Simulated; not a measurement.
Minus the highest occupied eigenvalue as an estimate of the ionisation energy, V to V19+. The LB94 potential has the -1/r tail that LDA and GGA lack but no energy functional. Calculated with a radial shooting solver on a logarithmic mesh with Libxc functionals: scalar-relativistic Kohn-Sham, LB94 model potential, spin-polarised, spherical densities, finite nucleus; open shells are filled with parallel spins first; Fermi nuclear charge, rms radius 3.6002 fm.

species,configuration,HOMO,-e(HOMO) (eV),<r> (bohr),"IE, NIST (eV)",kind
V,[Ar] 3d3 4s2,4s down,7.323,3.30,6.746,exp.
V+,[Ar] 3d4,3d up,15.954,1.44,14.63,exp.
V2+,[Ar] 3d3,3d up,29.928,1.27,29.311,exp.
V3+,[Ar] 3d2,3d up,46.542,1.16,46.709,exp.
V4+,[Ar] 3d1,3d up,65.375,1.07,65.282,exp.
V5+,[Ar],3p,127.11,0.947,128.13,exp.
V6+,[Ne] 3s2 3p5,3p down,149.93,0.919,150.7,semi-emp.
V7+,[Ne] 3s2 3p4,3p down,173.72,0.892,173.6,semi-emp.
V8+,[Ne] 3s2 3p3,3p up,202.03,0.872,206.0,semi-emp.
V9+,[Ne] 3s2 3p2,3p up,227.91,0.850,230.5,semi-emp.
V10+,[Ne] 3s2 3p1,3p up,254.65,0.827,254.8,semi-emp.
V11+,[Ne] 3s2,3s,309.92,0.806,308.5,semi-emp.
V12+,[Ne] 3s1,3s up,339.55,0.792,336.27,semi-emp.
V13+,[Ne],2p,886.96,0.269,896.0,exp.
V14+,[He] 2s2 2p5,2p down,968.05,0.263,977,semi-emp.
V15+,[He] 2s2 2p4,2p down,1050.5,0.257,1063,semi-emp.
V16+,[He] 2s2 2p3,2p up,1156.9,0.251,1165,semi-emp.
V17+,[He] 2s2 2p2,2p up,1246.9,0.246,1259,semi-emp.
V18+,[He] 2s2 2p1,2p up,1338.1,0.241,1354.2,semi-emp.
V19+,[He] 2s2,2s,1478.5,0.277,1486.7,semi-emp.

Reference values: NIST Atomic Spectra Database (exp. = measured, semi-emp. = semi-empirical, theory = theoretical value adopted there). Open shells are spherical and high-spin; term and fine-structure splittings are not resolved.

Time and hardware: 20 timed runs behind this needed 0.06 to 3.6 s of wall time each (median 0.11 s), on one thread (processor not recorded).
